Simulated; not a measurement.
Reactions of CH₇GeNSi, SMILES `C=N[SiH2][GeH3]`.

Gas-phase electronic energies from the program, PBE0-D4/def2-TZVP geometries. CBS: MP2 limit from def2 TZ/QZ plus the TZ coupled-cluster correction, frozen cores. This one scheme is used for every species. DFT in def2-TZVPP. For Br, Ge outer-core shells are correlated without core-valence functions, which leaves a few kJ/mol of doubt a bond. Scalar relativity is left out up to krypton. One conformer a species, not always the lowest.

```tsv
reaction	r2SCAN-D4 (kJ/mol)	MP2/CBS(def2) (kJ/mol)	HF/CBS(def2) (kJ/mol)	B2PLYP (kJ/mol)	CCSD(T)/CBS(def2) (kJ/mol)
`C=N[SiH2][GeH3]` → `[GeH3][SiH]1CN1`	37	37	86	54	47
`C=N[SiH2][GeH3]` + `NB1O[SiH2]1` → `C=N[SiH2]N` + `[GeH3][B]1O[SiH2]1`	69	57	63	63	58
`C=N[SiH2][GeH3]` + `CBNC` → `CN[BH][GeH3]` + `C=N[SiH2]C`	20	14	23	19	15
`C=N[SiH2][GeH3]` + `NCCS` → `NC[CH2][GeH3]` + `C=N[SiH2]S`	-71	-83	-81	-74	-77
`C=N[SiH2][GeH3]` + `[Cl][GeH2][Br]` → `C=N[SiH2]Br` + `[Cl][GeH2][GeH3]`	-31	-41	-35	-33	-37
`C=N[SiH2][GeH3]` + H₂S → `S[SiH2][GeH3]` + `C=N`	-25	-24	-16	-20	-24
```

Largest T1 diagnostic: 0.015, for `[GeH3][B]1O[SiH2]1`.

Wall-clock times of runs on species here: PBE0-D4/def2-TZVP vibrational analysis (12 runs), 2.9 s to 4.4 min each. They ran on 2 to 4 threads of various AMD EPYC, Arm Neoverse and Intel Xeon processors (where recorded). Some shared hosts; development build.
